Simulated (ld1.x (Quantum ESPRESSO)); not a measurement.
# Pseudopotential generation for gold: PAW, PBE, scalar-relativistic.

ld1.x (Quantum ESPRESSO) 7.5 input, shortened:

```
&input
   title='Au', zed=79., rel=1, dft='PBE', iswitch=3,
   config='[Xe] 4f14 5d10 6s1 6p0'
 /
 &inputp
   pseudotype=3, lpaw=.true., tm=.true., lloc=-1, rcloc=1.20,
   nlcc=.true., new_core_ps=.true., rcore=0.35,
   which_augfun='PSQ', rmatch_augfun_nc=.true.
 /
8
6S  1  0   1.00   0.00  1.60  1.80  0.0
6S  1  0   0.00   0.75  1.60  1.80  0.0
6P  2  1   0.00   0.00  2.30  2.90  0.0
6P  2  1   0.00   5.00  2.30  2.90  0.0
5D  3  2  10.00   0.00  1.10  1.55  0.0
5D  3  2   0.00   3.25  1.10  1.55  0.0
4F  4  3  14.00   0.00  0.45  0.55  0.0
4F  4  3   0.00  -3.50  0.45  0.55  0.0
 &test
   configts(1)='4f14 5d10 6s1 6p0'
 /
```

All-electron outer shells of the reference configuration (PBE, scalar-relativistic, ld1.x):

```tsv
shell	level (eV)	outermost node (bohr)	outermost maximum (bohr)
5s	-108.37	0.48	0.84
4f	-81.12	–	0.37
5p	-59.78	0.52	0.96
5d	-6.88	0.56	1.21
6s	-5.76	1.11	2.32
6p	-0.77	1.32	3.64
```

Question: Is a potential produced?

Answer: No. ld1.x (Quantum ESPRESSO) 7.5 stopped with "new_paw_hamiltonian: negative rho": the spherical valence density built from the smooth waves and the augmentation charge turned negative at some radius.

Time and hardware: the run behind this lasted 0.29 s of wall time on one thread (processor not recorded).
